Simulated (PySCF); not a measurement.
Isomers of C11H9N. The calculation used PBE0-D3(BJ)/def2-SVP geometry optimisation, gas phase (PySCF 2.14.0). One conformer each; no zero-point energy, no entropy. No frequencies were run at this level. Point groups hold within 0.08 Å.

Question: Rank from lowest to highest electronic energy at this level (kcal/mol).
A. `[CH2:1]=[CH:2][c:3]1[cH:4][cH:5][c:6]2[cH:7][cH:8][n:9][cH:10][c:11]2[cH:12]1` with C1–C2–C3–C4 -1°
B. `[cH:1]1[cH:2][cH:3][c:4](-[c:5]2[cH:6][cH:7][cH:8][cH:9][n:10]2)[cH:11][cH:12]1` with C3–C4–C5–C6 3°
C. `[cH:1]1[cH:2][cH:3][c:4](-[c:5]2[cH:6][cH:7][cH:8][n:9][cH:10]2)[cH:11][cH:12]1` with C3–C4–C5–C6 -142°
D. `[cH:1]1[cH:2][cH:3][c:4](-[c:5]2[cH:6][cH:7][n:8][cH:9][cH:10]2)[cH:11][cH:12]1` with C3–C4–C5–C6 -143°

Answer: B (0.0), D (2.1), C (2.4), A (11.4).

As drawn, the highest has a C=C bond outside aromatic rings, which the lowest lacks. Neighbours under 2.5 kcal/mol apart (c1ccc(-c2ccccn2)cc1 and c1ccc(-c2ccncc2)cc1; c1ccc(-c2ccncc2)cc1 and c1ccc(-c2cccnc2)cc1) can change places with a better method, another conformer or zero-point energy.

| SMILES | E (Eh) | E rel (kcal/mol) | dipole (D) | point group | A, B, C (MHz) |
| --- | --- | --- | --- | --- | --- |
| c1ccc(-c2ccccn2)cc1 | -478.45964 | 0.0 | 1.74 | near Cs | 2918, 570.6, 477.4 |
| c1ccc(-c2ccncc2)cc1 | -478.45629 | 2.1 | 2.69 | C2 | 2947, 545.7, 475.7 |
| c1ccc(-c2cccnc2)cc1 | -478.45584 | 2.4 | 2.26 | C1 | 2907, 551.5, 480.1 |
| C=Cc1ccc2ccncc2c1 | -478.44148 | 11.4 | 2.47 | – | 2845, 585.6, 485.6 |

Q: As an exercise, what shares would exp(−E/RT) give at 500 K from these electronic energies alone (no entropy, no degeneracies)?

A: RT = 0.994 kcal/mol: c1ccc(-c2ccccn2)cc1 82.6 %, c1ccc(-c2ccncc2)cc1 9.9 %, c1ccc(-c2cccnc2)cc1 7.5 %, C=Cc1ccc2ccncc2c1 under 0.1 %.

Timing: 4 timed runs behind this (PBE0-D3(BJ)/def2-SVP geometry optimisation; inputs of 21 atoms) took 96 s to 13 min of wall time each, on 1 to 2 threads of Intel Xeon Platinum 8488C or Intel Xeon at 2.5 GHz. The hosts were shared with other jobs, which can slow a run.
